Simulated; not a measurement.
Reaction (ligand exchange at a Zn–C bond): `F[CH2][ZnH]` + `C[SiH2]N` → `C[SiH2][NH][ZnH]` + fluoromethane

Calculated with an electronic-structure code (gas phase, PBE0-D4/def2-TZVP geometries, no zero-point term in ΔE). CCSD(T)/CBS adds triple-zeta CCSD(T) − MP2 to the extrapolated MP2 energy (def2 sets, frozen cores). This one scheme is used for every species. Functionals use def2-TZVPP. B3LYP here is the variant with VWN-RPA as its local correlation; programs differ in this. Scalar relativity is left out up to krypton. Each species was taken in one conformer, which may not be the lowest.

```json
{"level": "B3LYP-D4", "ΔE (kJ/mol)": "-75.3", "difference from CCSD(T)/CBS": "6.3"}
{"level": "ωB97M-V", "ΔE (kJ/mol)": "-72.9", "difference from CCSD(T)/CBS": "8.7"}
{"level": "B2PLYP", "ΔE (kJ/mol)": "-77.6", "difference from CCSD(T)/CBS": "4.0"}
{"level": "PBE", "ΔE (kJ/mol)": "-65.4", "difference from CCSD(T)/CBS": "16.2"}
{"level": "revPBE", "ΔE (kJ/mol)": "-62.8", "difference from CCSD(T)/CBS": "18.8"}
{"level": "BLYP", "ΔE (kJ/mol)": "-64.4", "difference from CCSD(T)/CBS": "17.2"}
{"level": "PBE0", "ΔE (kJ/mol)": "-70.4", "difference from CCSD(T)/CBS": "11.2"}
{"level": "r2SCAN0", "ΔE (kJ/mol)": "-78.1", "difference from CCSD(T)/CBS": "3.5"}
{"level": "BHLYP", "ΔE (kJ/mol)": "-75.3", "difference from CCSD(T)/CBS": "6.3"}
{"level": "HF/def2-SVP", "ΔE (kJ/mol)": "-89.6", "difference from CCSD(T)/CBS": "-8.0"}
{"level": "MP2/def2-SVP", "ΔE (kJ/mol)": "-94.4", "difference from CCSD(T)/CBS": "-12.8"}
{"level": "HF/def2-TZVPP", "ΔE (kJ/mol)": "-82.3", "difference from CCSD(T)/CBS": "-0.7"}
{"level": "CCSD/def2-TZVPP", "ΔE (kJ/mol)": "-82.6", "difference from CCSD(T)/CBS": "-1.0"}
{"level": "SCS-MP2/def2-QZVPP", "ΔE (kJ/mol)": "-86.0", "difference from CCSD(T)/CBS": "-4.4"}
{"level": "MP2/CBS(def2)", "ΔE (kJ/mol)": "-86.3", "difference from CCSD(T)/CBS": "-4.7"}
{"level": "CCSD/CBS(def2)", "ΔE (kJ/mol)": "-80.8", "difference from CCSD(T)/CBS": "0.8"}
{"level": "CCSD(T)/CBS", "ΔE (kJ/mol)": "-81.6", "difference from CCSD(T)/CBS": "0"}
```

Largest T1 diagnostic among the species: 0.014.

At CCSD(T), def2-SVP lies −9.2 kJ/mol from the extrapolated value and def2-TZVPP −1.8 kJ/mol. Leaving LDA and LC-ωPBE aside and taking each functional with its dispersion term where it has one, the values, not all of them listed here, spread over 12.0 kJ/mol, from BHLYP-D4 to PBE-D4. LDA lies −5.4 kJ/mol from PBE without D4.

Wall times of runs on species here (5 to 11 atoms): CCSD(T)/def2-SVP single point (2 runs), 0.25 to 2 s each on 2 threads; PBE-D4/def2-TZVPP single point (4 runs), 0.7 to 3.1 s each on 2 to 4 threads; B3LYP-D4/def2-TZVPP single point (4 runs), 0.8 to 4.4 s each on 2 to 4 threads; wB97M-V/def2-TZVPP single point (4 runs), 2.5 to 11 s each on 2 to 4 threads; PBE0-D4/def2-TZVP relaxation (4 runs), 4.2 to 52 s each on 2 to 4 threads; PBE0-D4/def2-TZVP vibrational analysis (4 runs), 7.5 s to 2.6 min each on 2 to 4 threads. They ran on Intel Xeon Platinum 8175M or Intel Xeon Platinum 8488C (where recorded). Some hosts were shared with other jobs. The program was a development build.
